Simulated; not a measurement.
# MP2, SCS-MP2 and SOS-MP2 from spin components

System: C4H9N (SMILES C=CN(C)C), singlet, geometry from GFN2-xTB. Level: the program with MP2/pcseg-0. Sums are taken with unrounded values, so a last digit can differ.

The input:
Input:
```yaml
crystal:
  periodic: [false, false, false]
  atoms:
    - {symbol: C, position_ang: [1.91154637, 0.59285620, 0.04339132]}
    - {symbol: C, position_ang: [0.98103062, -0.34514218, -0.10906744]}
    - {symbol: N, position_ang: [-0.37974295, -0.16829789, -0.22644398]}
    - {symbol: C, position_ang: [-1.23600659, -1.26048451, 0.16481876]}
    - {symbol: C, position_ang: [-0.92866167, 1.14361307, 0.00860457]}
    - {symbol: H, position_ang: [2.95208015, 0.32567092, 0.03866814]}
    - {symbol: H, position_ang: [1.68839556, 1.63712062, 0.16156121]}
    - {symbol: H, position_ang: [1.28113042, -1.38040191, -0.21302520]}
    - {symbol: H, position_ang: [-2.19434277, -1.17114860, -0.35013394]}
    - {symbol: H, position_ang: [-1.42616877, -1.27728962, 1.24734657]}
    - {symbol: H, position_ang: [-0.77793065, -2.20622116, -0.11954763]}
    - {symbol: H, position_ang: [-0.85541929, 1.44958949, 1.06095915]}
    - {symbol: H, position_ang: [-0.39835935, 1.87036843, -0.60459103]}
    - {symbol: H, position_ang: [-1.97863717, 1.14534175, -0.28261266]}
basis:
  gaussian:
    orbitals: pcseg-0.json
magnetization: {spin_polarized: false}
correlation: {method: mp2}
```
The basis file holds pcseg-0 in the JSON format of the Basis Set Exchange.

It gave an SCF energy of -210.523176 Eh, a same-spin correlation energy of -0.105207 Eh and an opposite-spin one of -0.363846 Eh.

Q: Work out the MP2, SCS-MP2 (6/5 and 1/3) and SOS-MP2 (1.3 and 0) correlation and total energies.

A: MP2: -0.363846 + (-0.105207) = -0.469053 Eh, total -210.992230 Eh, as the program printed. SCS-MP2: 1.2 × (-0.363846) + (-0.105207)/3 = -0.471684 Eh, total -210.994861 Eh. SOS-MP2: 1.3 × (-0.363846) = -0.472999 Eh, total -210.996176 Eh. Opposite spins carry 78 % of the MP2 correlation; same-spin pairs are already kept apart by exchange.
